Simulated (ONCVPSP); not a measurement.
Scattering properties, ONCV potential for Pa

- Element: Pa (Z = 91)
- Generator: ONCVPSP 4.0.1
- Type: optimised norm-conserving Vanderbilt (ONCV)
- Functional: PBE
- Relativity: scalar-relativistic
- Frozen core: [Xe] 4f14
- Valence charge: 23
- Reference configuration: 5d10 5f2 6s2 6p6 6d1 7s2
- Partial waves: 6s+7s: rc 2.65 bohr, ncon 4, nbas 7, qcut 5.4 1/bohr, 2 projectors; 6p: rc 2.35 bohr, ncon 4, nbas 7, qcut 5.2 1/bohr, 2 projectors, debl 0.9 Ha; 5d+6d: rc 1.55 bohr, ncon 3, nbas 8, qcut 11.5 1/bohr, 2 projectors; 5f: rc 1.80 bohr, ncon 4, nbas 9, qcut 9.4 1/bohr, 2 projectors, debl 0.3 Ha
- Local potential: polynomial inside 1.05 bohr (lpopt 5, dvloc0 -1 Ha)
- Core correction: polynomial model core, fcfact 0.65

The phase is arctan(r·R′/R) of the radial function R(r), unwrapped; energies in Ha, scanned from -5 to 5 Ha. A pole is an energy at which the radial function vanishes at the test radius. The pseudo phase is shifted by a multiple of π to meet the all-electron one at the reference energy, and phase errors are pseudo minus all-electron; the curves can meet again beyond the range given. Levels narrower than the energy grid can be missing from the lists of poles.

```tsv
channel	radius (bohr)	reference energy (Ha)	poles, all-electron	poles, pseudo	unbroken range about the reference energy with phases within 0.05 rad	phase error 1 Ha above the reference energy (rad)
s	2.69	-0.15	-1.58, 2.17	-1.58, 2.08, 3.93	below 2.8	-0.002
p	2.39	-0.82	-0.23, 4.96	-0.23, 4.68	the whole range	+0.000
d	1.57	-0.09	-3.05	-3.05	the whole range	+0.000
f	1.82	-0.09	0.66	0.66	below 2.8	+0.000
```

Note: ghosts flagged at negative energy: s at -346.2 eV, p at -150.0 eV; GHOST(+) flags only above 600 eV. A true bound ghost makes a file unfit for plane-wave use.

Phases in the p channel:

```csv
E (Ha),all-electron,pseudo
-4.96,1.399,1.399
-4.48,1.385,1.385
-4.00,1.368,1.368
-3.52,1.345,1.345
-3.04,1.311,1.311
-2.56,1.258,1.258
-2.08,1.155,1.155
-1.60,0.851,0.851
-1.12,-0.619,-0.619
-0.64,-1.399,-1.399
-0.16,-1.592,-1.592
0.32,-1.708,-1.708
0.80,-1.836,-1.837
1.28,-2.091,-2.093
1.76,-3.005,-3.022
2.24,-4.130,-4.144
2.72,-4.433,-4.441
3.20,-4.550,-4.559
3.68,-4.615,-4.624
4.16,-4.659,-4.670
4.64,-4.692,-4.709
```

Time and hardware: the ONCVPSP run behind this took 6.6 s on one thread (processor not recorded).
